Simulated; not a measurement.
Species: Fr V. Configuration: [Hg] 6p3.

All-electron calculation, scalar-relativistic Kohn-Sham, SOGGA, spin-unpolarised, spherical densities, finite nucleus; Fermi nuclear charge, rms radius 5.6951 fm. Program: a radial shooting solver on a logarithmic mesh with Libxc functionals.

Energy parts (eV):
| part | energy |
|---|---|
| total | -659546.59 |
| kinetic | 758613.13 |
| electron-nucleus | -1652940.29 |
| Hartree | 246199.09 |
| exchange-correlation | -11418.52 |

Orbitals (lengths in bohr, moments of r in powers of bohr):
[
 {"orbital": "1s", "occ.": "2", "eigenvalue (eV)": "-101316.3", "<r^2>": "0.0003058"},
 {"orbital": "2s", "occ.": "2", "eigenvalue (eV)": "-18570.61", "<r^2>": "0.004602"},
 {"orbital": "2p", "occ.": "6", "eigenvalue (eV)": "-15714.54", "<r^2>": "0.004006"},
 {"orbital": "3s", "occ.": "2", "eigenvalue (eV)": "-4611.639", "<r^2>": "0.02950"},
 {"orbital": "3p", "occ.": "6", "eigenvalue (eV)": "-3806.258", "<r^2>": "0.03103"},
 {"orbital": "3d", "occ.": "10", "eigenvalue (eV)": "-3044.547", "<r^2>": "0.02576"},
 {"orbital": "4s", "occ.": "2", "eigenvalue (eV)": "-1146.221", "<r^2>": "0.1384"},
 {"orbital": "4p", "occ.": "6", "eigenvalue (eV)": "-882.4394", "<r^2>": "0.1598"},
 {"orbital": "4d", "occ.": "10", "eigenvalue (eV)": "-595.9989", "<r^2>": "0.1765"},
 {"orbital": "4f", "occ.": "14", "eigenvalue (eV)": "-284.9869", "<r^2>": "0.1862"},
 {"orbital": "5s", "occ.": "2", "eigenvalue (eV)": "-261.9679", "<r^2>": "0.6281"},
 {"orbital": "5p", "occ.": "6", "eigenvalue (eV)": "-183.8717", "<r^2>": "0.8045"},
 {"orbital": "5d", "occ.": "10", "eigenvalue (eV)": "-97.6593", "<r^2>": "1.199"},
 {"orbital": "5f", "occ.": "0", "eigenvalue (eV)": "-27.0398", "<r^2>": "4.201"},
 {"orbital": "6s", "occ.": "2", "eigenvalue (eV)": "-65.9356", "<r^2>": "3.139"},
 {"orbital": "6p", "occ.": "3", "eigenvalue (eV)": "-47.3158", "<r^2>": "4.483"},
 {"orbital": "7s", "occ.": "0", "eigenvalue (eV)": "-26.3362", "<r^2>": "12.99"}
]

The highest occupied level is 6p at -47.316 eV. For comparison, the ionisation energy in NIST's Atomic Spectra Database is 50 eV (theoretical). In exact Kohn-Sham theory the highest level is minus the ionisation energy, but local and semilocal functionals leave it too shallow, through self-interaction and a potential that decays too fast; potentials with the right tail come closer. Summed over all electrons, <r^2> = 43.95 bohr^2, which gives a Langevin (diamagnetic) susceptibility term of -34.8 x 10^-6 cm^3/mol. The density falls to 0.001 e/bohr^3 at r = 3.56 bohr. The electron density at the nucleus is 4.452e+06 e/bohr^3 (large components only).

Run on one thread of a shared host, so times are rough (Arm Neoverse N1): 0.21 s of CPU time, 0.21 s wall, 14 iterations on 2266 mesh points.

Beside tabulated values, note that spin-unpolarised runs miss the spin-polarisation part of the exchange energy of open shells, and scalar-relativistic runs lack spin-orbit coupling.
